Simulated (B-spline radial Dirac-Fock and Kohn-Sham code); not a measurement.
Bh³⁺: non-radiative channels of the L2 vacancy

System: Bh³⁺, 1s2 2s2 2p6 3s2 3p6 3d10 4s2 4p6 4d10 4f14 5s2 5p6 5d10 5f14 6s2 6p6 6d4 (predicted ground configuration).

Input file task.json (cfg lists n, l and occupation; rrms is the nuclear radius in fm):

```json
{"items": [{
  "Z": 107,
  "q": 3,
  "cfg": [[1, 0, 2], [2, 0, 2], [2, 1, 6], [3, 0, 2], [3, 1, 6], [3, 2, 10], [4, 0, 2], [4, 1, 6], [4, 2, 10], [4, 3, 14], [5, 0, 2], [5, 1, 6], [5, 2, 10], [5, 3, 14], [6, 0, 2], [6, 1, 6], [6, 2, 4]],
  "A": 270,
  "rrms": 5.9733,
  "do": ["binding", "quiet", "decay"],
  "holes": ["K", "L1", "L2", "L3", "M1", "M2", "M3", "M4", "M5", "N1", "N2", "N3", "N4", "N5", "N6", "N7"]
}]}
```

Launch: `python xray_run.py task.json out`

Calculated with an atomic code on a B-spline grid, using a relativistic independent-particle model: LDA orbitals of the hole state, radiative multipoles to third order, Auger rates from the Coulomb interaction with a continuum orbital, Dirac-Fock energies. Kinetic energies are configuration averages from the vacuum level; the two-hole energies are estimated from single-hole states.

| transition | kinetic energy (eV) | width (meV) | share (%) |
| --- | --- | --- | --- |
| L2-L3M3 | 1572.1 | 177 | 3.1 |
| L2-L3M4 | 2279.4 | 1170 | 20.7 |
| L2-L3M5 | 2653.7 | 241 | 4.3 |
| L2-L3N2 | 5862.4 | 292 | 5.2 |
| L2-L3N4 | 6790.1 | 256 | 4.5 |
| L2-M1M2 | 15054.7 | 198 | 3.5 |
| L2-M2M2 | 15509.4 | 194 | 3.4 |
| L2-M2M3 | 17531.3 | 392 | 6.9 |
| L2-M2M5 | 18611.6 | 198 | 3.5 |
| L2-M4M5 | 21340.9 | 398 | 7.0 |

Coster-Kronig rates are the weakest part of this model and often come out 1.5 to 2.5 times too large. The listed channels hold 62 % of the non-radiative rate. Summed by principal shells, of 5.66 eV in all: LMM 33.2 %, LLM 28.1 %, LMN 15.8 %, LLN 12.3 %, LMO 3.9 %, LLO 2.9 %.
